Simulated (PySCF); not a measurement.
Several compounds and their computed core spectra got separated.

Theory: PySCF, delta-SCF UKS SCAN, pcX-2 on the ionised atom, pcseg-1 elsewhere, spin-free X2C. Geometries: PBE0-D3(BJ)/def2-SVP; isolated species, one conformer each.

Line lists (1s up to Mg, 2p3/2 beyond, nothing for Ge or Se; areas count atoms within a level, one atom standing for each set equivalent by bonding):
1. B 1s: 196.87 eV; C 1s: 291.73 eV; N 1s: 405.02 (area 1), 406.03 (area 1) eV; P 2p3/2: 136.63 eV
2. C 1s: 292.08 eV; O 1s: 537.36 eV
3. O 1s: 539.01 eV; F 1s: 692.82 eV
4. C 1s: 290.67 (area 1), 290.77 (area 1), 290.82 (area 1), 292.12 (area 1), 292.33 (area 1), 295.35 (area 1) eV; O 1s: 538.39 eV; F 1s: 693.06 (area 1), 693.12 (area 1) eV

Structures:
A. `C[O][GeH2][GeH2][GeH3]`
B. `CCO[C@H](CC)C(F)F`
C. `O=[Se](F)F`
D. `N#CB(N)P`

Task: Match each list to its structure.

Result: 
- 1 = D: no other candidate has this set of levels. B 1s: 196.87 three-coordinate boron; C 1s: 291.73 cyano carbon; N 1s: 405.02 cyano nitrogen, 406.03 boron-bound nitrogen; P 2p3/2: 136.63 three-coordinate phosphorus.
- 2 = A: no other candidate has this set of levels. C 1s: 292.08 methoxy carbon; O 1s: 537.36 oxygen bonded to C and Ge.
- 3 = C: no other candidate has this set of levels. O 1s: 539.01 oxygen bonded to Se; F 1s: 692.82 fluorine bonded to Se (×2).
- 4 = B: no other candidate has this set of levels. C 1s: 290.67 methyl carbon, 290.77 methyl carbon, 290.82 chain CH2 carbon, 292.12 sp3 carbon bound to oxygen, 292.33 sp3 carbon bound to oxygen, 295.35 CHF2 carbon; O 1s: 538.39 ether oxygen; F 1s: 693.06 fluorine of a CF2 group, 693.12 fluorine of a CF2 group.

For 2p shells one spin-free hole was relaxed; a mean-field spin–orbit operator and the ground-state splitting of the three 2p orbitals were then diagonalised within the shell. The shell's mean is (2 × 2p3/2 + 2p1/2)/3, and the degeneracies 2j + 1 give areas of 2:1.

Timing: 4 timed runs behind this (inputs of 4 to 21 atoms) needed 5.3 s to 5.5 min of wall time each, on one thread of Arm Neoverse N1 (where recorded). Some hosts were shared, so the times are rough.
